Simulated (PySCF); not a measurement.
Isomers of C6H13N3Si, mass 155.088 u with the commonest isotopes. Method: PBE0/pcSseg-1 in PySCF (dipole) on a GFN2-xTB geometry, gas phase. One conformer each, none proved a minimum here; rigid rotors.

Question: Order these by out-of-plane moment Σ m c² = (Ia + Ib − Ic)/2, smallest first.
A. `n1c([nH]c([Si](C)(C)C)n1)C`
B. `[CH3:1][CH2:2][c:3]1[n:4][cH:5][n:6]([SiH:7]([CH3:8])[CH3:9])[n:10]1` with C1–C2–C3–N4 78°, C5–N6–Si7–C8 -116°
C. `[CH3:1][CH2:2][C@@H:3]([CH3:4])[n:5]1[cH:6][c:7]([SiH3:8])[n:9][n:10]1` with C1–C2–C3–C4 174°, C2–C3–N5–C6 120°
D. `[CH3:1][CH2:2][C@H:3]([CH3:4])[n:5]1[n:6][n:7][cH:8][c:9]1[SiH3:10]` with C1–C2–C3–C4 -175°, C2–C3–N5–N6 57°
E. `C[Si](C)(C)c1cn(nn1)C`
F. `[CH3:1][c:2]1[n:3][n:4][n:5]([SiH:6]([CH3:7])[CH3:8])[c:9]1[CH3:10]` with N4–N5–Si6–C7 109°

Answer: F (42.36 u·Å²), C (69.74 u·Å²), E (83.90 u·Å²), A (85.01 u·Å²), B (96.08 u·Å²), D (131.67 u·Å²).

Question: Order these by rotational constant B, smallest first.
A. `[CH3:1][c:2]1[n:3][n:4][n:5]([SiH:6]([CH3:7])[CH3:8])[c:9]1[CH3:10]` with N4–N5–Si6–C7 109°
B. `[CH3:1][CH2:2][C@@H:3]([CH3:4])[n:5]1[cH:6][c:7]([SiH3:8])[n:9][n:10]1` with C1–C2–C3–C4 174°, C2–C3–N5–C6 120°
C. `CN1C=C([Si](C)(C)C)N=N1`
D. `[CH3:1][c:2]1[n:3][n:4]([SiH:5]([CH3:6])[CH3:7])[n:8][c:9]1[CH3:10]` with N3–N4–Si5–C6 60°
E. `[CH3:1][CH2:2][C@H:3]([CH3:4])[n:5]1[n:6][n:7][cH:8][c:9]1[SiH3:10]` with C1–C2–C3–C4 -175°, C2–C3–N5–N6 57°
F. `[CH3:1][CH2:2][c:3]1[n:4][cH:5][n:6]([SiH:7]([CH3:8])[CH3:9])[n:10]1` with C1–C2–C3–N4 78°, C5–N6–Si7–C8 -116°

Answer: B (601.7 MHz), F (617.0 MHz), C (642.8 MHz), D (662.8 MHz), A (778.9 MHz), E (963.3 MHz).

Question: Order these by rotational constant A, smallest first.
A. `[CH3:1][CH2:2][C@H:3]([CH3:4])[n:5]1[n:6][n:7][cH:8][c:9]1[SiH3:10]` with C1–C2–C3–C4 -175°, C2–C3–N5–N6 57°
B. `[CH3:1][CH2:2][C@@H:3]([CH3:4])[n:5]1[cH:6][c:7]([SiH3:8])[n:9][n:10]1` with C1–C2–C3–C4 174°, C2–C3–N5–C6 120°
C. `[CH3:1][CH2:2][c:3]1[n:4][cH:5][n:6]([SiH:7]([CH3:8])[CH3:9])[n:10]1` with C1–C2–C3–N4 78°, C5–N6–Si7–C8 -116°
D. `[CH3:1][c:2]1[n:3][n:4][n:5]([SiH:6]([CH3:7])[CH3:8])[c:9]1[CH3:10]` with N4–N5–Si6–C7 109°
E. `Cc1nnc([Si](C)(C)C)[nH]1`

Answer: A (1339 MHz), D (2088 MHz), E (2137 MHz), C (2217 MHz), B (2390 MHz).

| SMILES | point group | Ia (u·Å²) | Ib (u·Å²) | Ic (u·Å²) | κ | μa (D) | μb (D) | μc (D) |
| --- | --- | --- | --- | --- | --- | --- | --- | --- |
| CCc1ncn([SiH](C)C)n1 | C1 | 227.93 | 819.12 | 854.89 | -0.97 | 2.72 | 0.52 | 0.20 |
| Cn1cc([Si](C)(C)C)nn1 | C1 | 231.69 | 786.20 | 850.09 | -0.94 | 1.30 | 4.05 | 0.04 |
| Cc1nnn([SiH](C)C)c1C | C1 | 242.03 | 648.86 | 806.18 | -0.79 | 1.56 | 4.00 | 0.60 |
| CC[C@H](C)n1nncc1[SiH3] | C1 | 377.51 | 524.63 | 638.81 | -0.37 | 0.16 | 4.05 | 0.68 |
| Cc1nnc([Si](C)(C)C)[nH]1 | Cs | 236.44 | 771.35 | 837.77 | -0.93 | 0.89 | 5.29 | 0.00 |
| CC[C@@H](C)n1cc([SiH3])nn1 | C1 | 211.49 | 839.92 | 911.94 | -0.95 | 2.52 | 0.82 | 3.57 |
| Cc1nn([SiH](C)C)nc1C | Cs | 235.79 | 762.54 | 828.22 | -0.93 | 0.14 | 0.57 | 0.00 |

Cost: 7 timed runs behind this (PBE0/pcSseg-1 NMR shielding; inputs of 23 atoms) took 28 to 92 s of wall time each (median 55 s), on one thread of various AMD EPYC and Arm Neoverse processors (where recorded). Some hosts were shared with other jobs, which can slow a run.
